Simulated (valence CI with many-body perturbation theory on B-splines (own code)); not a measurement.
**E1 line list for Es LXXXVII**

Calculated by configuration interaction combined with many-body perturbation theory (CI+MBPT): three valence electrons over a frozen Dirac-Fock core [Ne], a basis of 11 s, 11 p, 10 d, 8 f, 5 g, 2 h functions for each j, with the one-electron correlation potential Σ1, the two-electron term Σ2, the three-electron term Σ3, Breit, model QED; selected CI, second order for the rest, scaled by the run's own slope (own B-spline code, finite nucleus).

The last digits are not significant, and no measured levels were compared; by estimate large intervals hold to a few tenths of a per cent, small ones and those within an open d or f shell to about a per cent.

Lines 201 to 250 of 573 in falling wavelength, among levels below 56708 × 10³ cm⁻¹, chosen from the strongest by gf and those to the six lowest levels. Wavelengths and rates use the calculated energies. Electric multipoles are in the length gauge with retardation, E1 and E2 with the static RPA response of the core. Weak lines are less certain than strong ones. Lines between different terms over intervals too small for the method are left out, as are lines whose strength nearly cancels. The highest levels of a list are the least certain.

Levels are named by their leading jj configuration (3d3/2^4 stands for four electrons in 3d with j = 3/2), which in mixed levels can hold well under half, so a name can repeat and another be missing. Letters in brackets count levels of one name in rising energy.

```csv
λ vac (nm),Upper,Lower,A (s⁻¹),log gf,Branch %
0.7007,(3p3/2 3d5/2^2) J=5/2 [a],(3s 3d5/2^2) J=3/2,1.07e+13,-0.33,31.1
0.7005,(3p3/2^2 3d3/2) J=1/2,(3s 3p3/2 3d3/2) J=1/2 [b],1.81e+13,-0.57,19.3
0.6991,(3p3/2^2 3d5/2) J=1/2,(3s 3p3/2 3d5/2) J=3/2 [b],1.67e+13,-0.61,24.2
0.6983,(3s 3p3/2 3d5/2) J=5/2 [a],(3s^2 3d5/2) J=5/2,5.77e+12,-0.60,76.9
0.6981,(3p1/2 3p3/2 3d5/2) J=7/2 [a],(3s 3p1/2 3d5/2) J=5/2 [b],1.80e+12,-0.98,7.2
0.6974,(3p3/2 3d5/2^2) J=5/2 [a],(3s 3d5/2^2) J=7/2,9.33e+12,-0.39,27.2
0.6968,(3p3/2 3d3/2 3d5/2) J=5/2 [a],(3s 3d3/2 3d5/2) J=5/2 [b],8.01e+12,-0.46,13.5
0.6963,(3p3/2 3d5/2^2) J=7/2 [a],(3s 3d5/2^2) J=7/2,6.21e+12,-0.44,18.7
0.6963,(3p3/2 3d3/2 3d5/2) J=5/2 [b],(3s 3d3/2 3d5/2) J=5/2 [b],7.97e+12,-0.46,13.5
0.6959,(3p3/2^2 3d5/2) J=7/2,(3s 3p3/2 3d5/2) J=7/2 [b],8.33e+12,-0.32,12.6
0.6957,(3p3/2^2 3d5/2) J=9/2,(3s 3p3/2 3d5/2) J=7/2 [b],3.43e+13,0.40,53.0
0.6957,(3p3/2 3d3/2 3d5/2) J=9/2 [a],(3s 3d3/2 3d5/2) J=7/2 [a],1.51e+13,0.04,26.9
0.6956,(3p3/2^2 3d3/2) J=7/2,(3s 3p3/2 3d3/2) J=5/2 [c],5.55e+13,0.51,62.5
0.6951,(3s 3p3/2^2) J=5/2,(3s^2 3p3/2) J=3/2,1.12e+13,-0.31,99.4
0.6946,(3p1/2 3p3/2^2) J=3/2,(3s 3p1/2 3p3/2) J=1/2,1.55e+13,-0.35,44.6
0.6946,(3p3/2 3d5/2^2) J=9/2,(3s 3d5/2^2) J=7/2,1.19e+13,-0.07,34.8
0.6944,(3p3/2^2 3d3/2) J=3/2 [a],(3s 3p3/2 3d3/2) J=3/2 [b],9.52e+12,-0.56,10.2
0.6937,(3p3/2 3d3/2 3d5/2) J=11/2,(3s 3d3/2 3d5/2) J=9/2,4.84e+13,0.62,91.6
0.6935,(3p3/2 3d3/2 3d5/2) J=7/2 [b],(3s 3d3/2 3d5/2) J=5/2 [b],2.18e+13,0.10,38.1
0.6934,(3p1/2 3p3/2 3d5/2) J=3/2 [a],(3s 3p1/2 3d5/2) J=3/2,1.23e+13,-0.45,59.4
0.6932,(3p3/2 3d3/2 3d5/2) J=7/2 [b],(3s 3d3/2 3d5/2) J=7/2 [b],1.61e+13,-0.03,28.1
0.6928,(3p3/2 3d5/2^2) J=5/2 [a],(3s 3d5/2^2) J=5/2,1.26e+13,-0.27,36.7
0.6927,(3p3/2 3d3/2^2) J=5/2,(3s 3d3/2^2) J=5/2,6.70e+12,-0.54,8.1
0.6926,(3p3/2 3d3/2^2) J=7/2,(3s 3d3/2^2) J=5/2,5.67e+13,0.51,70.5
0.6924,(3p3/2^2 3d5/2) J=1/2,(3s 3p3/2 3d5/2) J=1/2,7.29e+12,-0.98,10.6
0.6923,(3p1/2 3p3/2 3d5/2) J=7/2 [a],(3s 3p1/2 3d5/2) J=7/2,2.53e+12,-0.84,10.1
0.6920,(3s 3p3/2 3d3/2) J=5/2 [a],(3s 3p1/2 3p3/2) J=3/2 [b],7.23e+12,-0.51,53.8
0.6918,(3p3/2 3d5/2^2) J=7/2 [a],(3s 3d5/2^2) J=5/2,2.35e+13,0.13,70.6
0.6913,(3s 3p1/2 3d3/2) J=3/2 [a],(3s 3p1/2^2) J=1/2,1.14e+11,-2.48,76.8
0.6912,(3s 3p3/2 3d5/2) J=3/2 [a],(3s^2 3d5/2) J=5/2,3.84e+12,-0.96,65.1
0.6912,(3p1/2 3p3/2 3d3/2) J=5/2 [b],(3s 3p1/2 3d3/2) J=3/2 [b],1.67e+13,-0.14,37.5
0.6909,(3p3/2 3d5/2^2) J=11/2,(3s 3d5/2^2) J=9/2,3.08e+13,0.42,97.5
0.6907,(3p3/2 3d3/2 3d5/2) J=5/2 [c],(3s 3d3/2 3d5/2) J=3/2 [b],9.54e+12,-0.39,15.9
0.6906,(3p1/2 3p3/2 3d5/2) J=5/2 [a],(3s 3p1/2 3d5/2) J=5/2 [b],8.47e+12,-0.44,61.6
0.6902,(3p3/2^2 3d3/2) J=5/2,(3s 3p3/2 3d3/2) J=3/2 [b],3.55e+13,0.18,38.9
0.6899,(3p1/2 3p3/2 3d5/2) J=9/2,(3s 3p1/2 3d5/2) J=7/2,9.79e+12,-0.16,97.5
0.6895,(3p3/2^2 3d3/2) J=1/2,(3s 3p3/2 3d3/2) J=3/2 [b],7.35e+12,-0.98,7.8
0.6894,(3p3/2 3d3/2 3d5/2) J=7/2 [b],(3s 3d3/2 3d5/2) J=9/2,5.59e+12,-0.50,9.8
0.6894,(3p3/2 3d5/2^2) J=3/2 [a],(3s 3d5/2^2) J=1/2,1.71e+13,-0.31,49.1
0.6893,(3p1/2 3p3/2 3d3/2) J=5/2 [a],(3s 3p1/2 3d3/2) J=5/2,4.57e+12,-0.71,28.2
0.6892,(3p3/2 3d5/2^2) J=1/2,(3s 3d5/2^2) J=3/2,3.27e+13,-0.33,90.9
0.6889,(3p3/2^2 3d5/2) J=5/2 [a],(3s 3p3/2 3d5/2) J=3/2 [b],2.67e+13,0.06,40.1
0.6886,(3p3/2^2 3d3/2) J=3/2 [b],(3s 3p3/2 3d3/2) J=1/2 [b],3.61e+13,0.01,40.1
0.6885,(3p3/2 3d3/2 3d5/2) J=7/2 [a],(3s 3d3/2 3d5/2) J=5/2 [a],1.76e+13,0.00,30.1
0.6883,(3p3/2 3d3/2 3d5/2) J=3/2 [b],(3s 3d3/2 3d5/2) J=3/2 [b],9.84e+12,-0.55,16.0
0.6879,(3d3/2^2 3d5/2) J=5/2 [a],(3p1/2 3d3/2 3d5/2) J=3/2 [b],3.11e+12,-0.88,5.9
0.6878,(3p3/2 3d3/2 3d5/2) J=3/2 [c],(3s 3d3/2 3d5/2) J=1/2,1.86e+13,-0.28,31.1
0.6877,(3p1/2 3d3/2^2) J=5/2,(3p1/2^2 3d3/2) J=3/2,7.91e+12,-0.47,97.8
0.6869,(3p3/2 3d3/2^2) J=3/2 [b],(3s 3d3/2^2) J=1/2,4.27e+13,0.08,50.6
0.6869,(3p3/2 3d3/2 3d5/2) J=7/2 [c],(3s 3d3/2 3d5/2) J=5/2 [b],1.15e+13,-0.19,19.5
```

(1) How does gf follow from A for the line at 0.6877 nm?

Results:

(1) gf = 1.4992 × (2J+1)_upper × A / σ², with σ = 14540252 cm⁻¹ and 2J+1 = 6: gf = 0.337.

Run time: the run behind this needed 28 s on one thread of AMD EPYC 9R45 (Zen 5). The host was shared, so the time is rough.
